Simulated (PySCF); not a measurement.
H5Si2, SMILES [SiH2][SiH3] (connectivity only; charge and spin as stated), charge +1, multiplicity 1. Atoms are numbered in the order given.

```xyz
7

Si     1.1901    -0.0164     0.0000
Si    -1.1574    -0.0024     0.0000
H      2.0130     0.0376    -1.2279
H      2.0130     0.0376     1.2279
H     -1.3239     1.4771     0.0000
H     -1.5803    -0.6450    -1.2590
H     -1.5803    -0.6450     1.2590
```
Charge +1, spin multiplicity 1.

Coordinates come from a r2SCAN-D4/def2-TZVP optimisation. The spin state was assumed, not searched. The isomer is the one that the SMILES or the coordinates give; other isomers of the formula were not compared.

Level of theory: ωB97X/def2-TZVPD in PySCF.

Mulliken values depend strongly on the basis, most of all with diffuse functions as here. ESP charges are fitted to the potential on shells at 1.4 to 2.0 van der Waals radii. Atomic charges (e):

```tsv
atom	IAO	meta-Löwdin	ESP fit	Mulliken
Si1	0.78	0.72	0.64	0.54
Si2	0.44	0.35	0.29	0.25
H3	-0.03	0.00	0.02	0.08
H4	-0.03	0.00	0.02	0.08
H5	-0.05	-0.02	0.01	0.01
H6	-0.05	-0.02	0.01	0.02
H7	-0.05	-0.02	0.01	0.02
```
